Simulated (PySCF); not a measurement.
## At³⁺ (astatine, charge +3) across methods

[Xe] 4f14 5d10 6s2 6p2, high-spin 3P determinant. Calculation: PySCF 2.14, in def2-QZVPPD with the def2 core potential (60 electrons); scalar relativity through the core potential.

```json
{"method": "HSE06", "E (hartree)": "-260.4017", "mean ε 6s α (eV)": "-49.262", "mean ε 6s β (eV)": "-47.019", "mean ε 6p α (eV)": "-33.957", "Σ⟨r²⟩ (bohr²)": "40.21", "⟨S²⟩": "2.002"}
{"method": "B97-3", "E (hartree)": "-260.4526", "mean ε 6s α (eV)": "-49.736", "mean ε 6s β (eV)": "-47.441", "mean ε 6p α (eV)": "-34.302", "Σ⟨r²⟩ (bohr²)": "40.12", "⟨S²⟩": "2.002"}
{"method": "PBE", "E (hartree)": "-260.4220", "mean ε 6s α (eV)": "-47.823", "mean ε 6s β (eV)": "-46.287", "mean ε 6p α (eV)": "-33.072", "Σ⟨r²⟩ (bohr²)": "40.18", "⟨S²⟩": "2.001"}
{"method": "PBE0", "E (hartree)": "-260.4066", "mean ε 6s α (eV)": "-49.751", "mean ε 6s β (eV)": "-47.391", "mean ε 6p α (eV)": "-34.413", "Σ⟨r²⟩ (bohr²)": "40.17", "⟨S²⟩": "2.002"}
{"method": "B3LYP", "E (hartree)": "-260.4793", "mean ε 6s α (eV)": "-49.294", "mean ε 6s β (eV)": "-47.374", "mean ε 6p α (eV)": "-34.070", "Σ⟨r²⟩ (bohr²)": "40.24", "⟨S²⟩": "2.001"}
{"method": "LDA", "E (hartree)": "-260.0546", "mean ε 6s α (eV)": "-48.138", "mean ε 6s β (eV)": "-46.840", "mean ε 6p α (eV)": "-33.202", "Σ⟨r²⟩ (bohr²)": "40.22", "⟨S²⟩": "2.001"}
{"method": "r2SCAN", "E (hartree)": "-260.5129", "mean ε 6s α (eV)": "-48.460", "mean ε 6s β (eV)": "-46.286", "mean ε 6p α (eV)": "-33.516", "Σ⟨r²⟩ (bohr²)": "40.12", "⟨S²⟩": "2.003"}
{"method": "CAM-B3LYP", "E (hartree)": "-260.3783", "mean ε 6s α (eV)": "-51.300", "mean ε 6s β (eV)": "-49.044", "mean ε 6p α (eV)": "-35.732", "Σ⟨r²⟩ (bohr²)": "40.25", "⟨S²⟩": "2.001"}
```

Task: Estimate the same row for UHF.

Result: E (hartree) = -259.38265; mean ε 6s α (eV) = -54.379; mean ε 6s β (eV) = -49.318; mean ε 6p α (eV) = -37.604; Σ⟨r²⟩ (bohr²) = 40.49; ⟨S²⟩ = 2.006.

Energies and moments cover only the electrons outside the core potential. Spin-orbit coupling is strong in this species (close to jj coupling), so the high-spin LS determinant is a model state, not a physical level.
